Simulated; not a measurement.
The numbers below are computed, except where a source is named.
Ionisation ladder of platinum, from Pt44+ to Pt65+. Each ion is in the ground configuration listed by NIST, and IE = E(next ion) - E(this ion). Code: a radial shooting solver on a logarithmic mesh with Libxc functionals. Model: Dirac Kohn-Sham, exchange-only PBE, spin-unpolarised, spherical densities, finite nucleus; open shells fill j = l - 1/2 first; Fermi nuclear charge, rms radius 5.427 fm.

[
 {"species": "Pt44+", "configuration": "[Ar] 3d10 4s2 4p4", "E (hartree)": "-17141.0484", "IE, Delta-SCF (eV)": "2291.6", "<r> HOMO (bohr)": "0.387", "IE, NIST (eV)": "2291", "kind": "theory", "error (eV)": "+0.6"},
 {"species": "Pt45+", "configuration": "[Ar] 3d10 4s2 4p3", "E (hartree)": "-17056.8348", "IE, Delta-SCF (eV)": "2351.0", "<r> HOMO (bohr)": "0.385", "IE, NIST (eV)": "2350", "kind": "theory", "error (eV)": "+1.0"},
 {"species": "Pt46+", "configuration": "[Ar] 3d10 4s2 4p2", "E (hartree)": "-16970.4356", "IE, Delta-SCF (eV)": "2544.5", "<r> HOMO (bohr)": "0.362", "IE, NIST (eV)": "2536", "kind": "theory", "error (eV)": "+8.5"},
 {"species": "Pt47+", "configuration": "[Ar] 3d10 4s2 4p1", "E (hartree)": "-16876.9286", "IE, Delta-SCF (eV)": "2607.9", "<r> HOMO (bohr)": "0.360", "IE, NIST (eV)": "2603", "kind": "theory", "error (eV)": "+4.9"},
 {"species": "Pt48+", "configuration": "[Ar] 3d10 4s2", "E (hartree)": "-16781.0914", "IE, Delta-SCF (eV)": "2776.3", "<r> HOMO (bohr)": "0.363", "IE, NIST (eV)": "2762", "kind": "theory", "error (eV)": "+14.3"},
 {"species": "Pt49+", "configuration": "[Ar] 3d10 4s1", "E (hartree)": "-16679.0659", "IE, Delta-SCF (eV)": "2839.6", "<r> HOMO (bohr)": "0.362", "IE, NIST (eV)": "2828", "kind": "semi-emp.", "error (eV)": "+11.8"},
 {"species": "Pt50+", "configuration": "[Ar] 3d10", "E (hartree)": "-16574.7109", "IE, Delta-SCF (eV)": "4707.5", "<r> HOMO (bohr)": "0.167", "IE, NIST (eV)": "4715", "kind": "exp.", "error (eV)": "-7.5"},
 {"species": "Pt51+", "configuration": "[Ar] 3d9", "E (hartree)": "-16401.7137", "IE, Delta-SCF (eV)": "4845.4", "<r> HOMO (bohr)": "0.165", "IE, NIST (eV)": "4839", "kind": "theory", "error (eV)": "+6.4"},
 {"species": "Pt52+", "configuration": "[Ar] 3d8", "E (hartree)": "-16223.6475", "IE, Delta-SCF (eV)": "4984.8", "<r> HOMO (bohr)": "0.164", "IE, NIST (eV)": "4980", "kind": "theory", "error (eV)": "+4.8"},
 {"species": "Pt53+", "configuration": "[Ar] 3d7", "E (hartree)": "-16040.4588", "IE, Delta-SCF (eV)": "5125.6", "<r> HOMO (bohr)": "0.163", "IE, NIST (eV)": "5128", "kind": "theory", "error (eV)": "-2.4"},
 {"species": "Pt54+", "configuration": "[Ar] 3d6", "E (hartree)": "-15852.0952", "IE, Delta-SCF (eV)": "5267.9", "<r> HOMO (bohr)": "0.162", "IE, NIST (eV)": "5270", "kind": "theory", "error (eV)": "-2.1"},
 {"species": "Pt55+", "configuration": "[Ar] 3d5", "E (hartree)": "-15658.5048", "IE, Delta-SCF (eV)": "5411.5", "<r> HOMO (bohr)": "0.161", "IE, NIST (eV)": "5410", "kind": "theory", "error (eV)": "+1.5"},
 {"species": "Pt56+", "configuration": "[Ar] 3d4", "E (hartree)": "-15459.6369", "IE, Delta-SCF (eV)": "5656.1", "<r> HOMO (bohr)": "0.155", "IE, NIST (eV)": "5654", "kind": "theory", "error (eV)": "+2.1"},
 {"species": "Pt57+", "configuration": "[Ar] 3d3", "E (hartree)": "-15251.7800", "IE, Delta-SCF (eV)": "5805.9", "<r> HOMO (bohr)": "0.154", "IE, NIST (eV)": "5800", "kind": "theory", "error (eV)": "+5.9"},
 {"species": "Pt58+", "configuration": "[Ar] 3d2", "E (hartree)": "-15038.4162", "IE, Delta-SCF (eV)": "5957.1", "<r> HOMO (bohr)": "0.153", "IE, NIST (eV)": "5959", "kind": "theory", "error (eV)": "-1.9"},
 {"species": "Pt59+", "configuration": "[Ar] 3d1", "E (hartree)": "-14819.4956", "IE, Delta-SCF (eV)": "6109.6", "<r> HOMO (bohr)": "0.152", "IE, NIST (eV)": "6106", "kind": "theory", "error (eV)": "+3.6"},
 {"species": "Pt60+", "configuration": "[Ar]", "E (hartree)": "-14594.9702", "IE, Delta-SCF (eV)": "6527.1", "<r> HOMO (bohr)": "0.177", "IE, NIST (eV)": "6517", "kind": "theory", "error (eV)": "+10.1"},
 {"species": "Pt61+", "configuration": "[Ne] 3s2 3p5", "E (hartree)": "-14355.1026", "IE, Delta-SCF (eV)": "6659.0", "<r> HOMO (bohr)": "0.176", "IE, NIST (eV)": "6646", "kind": "theory", "error (eV)": "+13.0"},
 {"species": "Pt62+", "configuration": "[Ne] 3s2 3p4", "E (hartree)": "-14110.3901", "IE, Delta-SCF (eV)": "6791.2", "<r> HOMO (bohr)": "0.175", "IE, NIST (eV)": "6787", "kind": "theory", "error (eV)": "+4.2"},
 {"species": "Pt63+", "configuration": "[Ne] 3s2 3p3", "E (hartree)": "-13860.8177", "IE, Delta-SCF (eV)": "6923.7", "<r> HOMO (bohr)": "0.174", "IE, NIST (eV)": "6918", "kind": "theory", "error (eV)": "+5.7"},
 {"species": "Pt64+", "configuration": "[Ne] 3s2 3p2", "E (hartree)": "-13606.3759", "IE, Delta-SCF (eV)": "7535.9", "<r> HOMO (bohr)": "0.161", "IE, NIST (eV)": "7512", "kind": "theory", "error (eV)": "+23.9"},
 {"species": "Pt65+", "configuration": "[Ne] 3s2 3p1", "E (hartree)": "-13329.4365", "IE, Delta-SCF (eV)": "7678.9", "<r> HOMO (bohr)": "0.160", "IE, NIST (eV)": "7660", "kind": "theory", "error (eV)": "+18.9"}
]

Reference values: NIST Atomic Spectra Database (exp. = measured, semi-emp. = semi-empirical, theory = theoretical value adopted there). Errors are taken from the NIST values before rounding. The ionisation energy per charge of the ion left behind rises most, in proportion, at Pt50+ ([Ar] 3d10), from 56.793 to 92.304 eV. Spin polarisation and multiplet splitting are left out, so open shells lie too high by an amount that depends on their filling.

Beside tabulated values, note that spin-unpolarised runs miss the spin-polarisation part of the exchange energy of open shells.

Run times: 23 timed runs behind this took 0.05 to 0.1 s of wall time each (median 0.07 s), on one thread (processor not recorded).
